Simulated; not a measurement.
C2H6O2Si can be A, `C=C[SiH](O)O`, or B, `O[SiH]1CCO1`.

Program: an electronic-structure code. Geometries: PBE0-D4/def2-TZVP. ΔE: electronic, gas phase. CCSD(T)/CBS adds triple-zeta CCSD(T) − MP2 to the extrapolated MP2 energy (def2 sets, frozen cores). Functionals use def2-TZVPP. B3LYP here is the variant with VWN-RPA as its local correlation; programs differ in this. Each species was taken in one conformer, which may not be the lowest.

Task: Which isomer does CCSD(T)/CBS put lower? Give the gap. (An estimate is asked.)

Result: the program gave: A, by 42.9 kJ/mol.

Task: Give E(B) − E(A) in kJ/mol with PBE-D4, B3LYP-D4, ωB97M-V, CCSD/def2-TZVPP, CCSD(T)/def2-TZVPP, r2SCAN-D4, HF/def2-TZVPP. (Best estimate.)

Result: the program gave: PBE-D4 26.3, B3LYP-D4 45.9, ωB97M-V 33.0, CCSD/def2-TZVPP 40.5, CCSD(T)/def2-TZVPP 40.2, r2SCAN-D4 32.4, HF/def2-TZVPP 55.7. None reverses the order clearly.

Largest T1 diagnostic: 0.012.

In def2-TZVPP, CCSD(T) changes the Hartree–Fock value by −15.5 kJ/mol (the triples alone add −0.2 kJ/mol) and MP2 changes it by −20.0 kJ/mol. From PBE to PBE0 (25 % exact exchange), in def2-TZVPP and without D4, E(B) − E(A) moves by −3.5 kJ/mol.

Wall-clock times of runs on species here (11 atoms): PBE-D4/def2-TZVPP single point (2 runs), 2.1 s each; r2SCAN-D4/def2-TZVPP single point (2 runs), 3.9 to 4.3 s each; wB97M-V/def2-TZVPP single point (2 runs), 9 to 9.5 s each; PBE0-D4/def2-TZVP vibrational analysis, 2.1 min. They ran on 4 threads of Arm Neoverse V2. The hosts were shared, and the program was a development build.
